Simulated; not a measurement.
System: CH3N, net charge 0, singlet state. SMILES: C=N
Structure (B3LYP-D3(BJ)/def2-TZVP minimum search):
```xyz
5

C     -0.5561     0.1803     0.0310
N      0.6007    -0.3213    -0.0448
H     -1.4210    -0.4825    -0.0049
H     -0.7700     1.2493     0.1322
H      1.3223     0.4006     0.0002
```

Wanted: vertical triplet-singlet gap, E(triplet) - E(singlet), in eV. Terms: non-relativistic; each state is the SCF solution reached for its charge and spin; open shells spin-unrestricted; no dispersion term unless named; spin-orbit terms left out; frozen cores in correlated levels; 6-31G* and kin with 6d, 5d where marked. CBS(X,Y): correlation extrapolated as X^-3; Hartree-Fock from the larger set. First-principles rows: single points at B3LYP-D3(BJ) geometries. Levels can end on unlike triplets.

| species | coefficient | E at B3LYP/6-31G*, Eh | E at wB97M-V/def2-TZVPD, Eh |
|---|---|---|---|
| charge 0, triplet | +1 | -94.46135 | -94.45858 |
| charge 0, singlet | -1 | -94.62707 | -94.62315 |

Coupled cluster is a level with limits of its own, used here on species with T1 under 0.025 (0.045 for open shells) and stable references: CCSD(T)/CBS(def2-TZVPPD,def2-QZVPPD). Value to compare with, CCSD(T)/CBS(def2-TZVPPD,def2-QZVPPD): 4.64 eV. 1 Eh = 27.2114 eV.

Problem. Compute it at each level from the table, and compare with CCSD(T)/CBS(def2-TZVPPD,def2-QZVPPD).

Solution. 
- B3LYP/6-31G*: the sum of coefficient times E is 0.16572 Eh, or 4.509 eV. Result: 4.51 eV. Its difference against CCSD(T)/CBS(def2-TZVPPD,def2-QZVPPD) is -0.13 eV.
- wB97M-V/def2-TZVPD: the sum of coefficient times E is 0.16457 Eh, or 4.478 eV. Result: 4.48 eV. Its difference against CCSD(T)/CBS(def2-TZVPPD,def2-QZVPPD) is -0.16 eV.
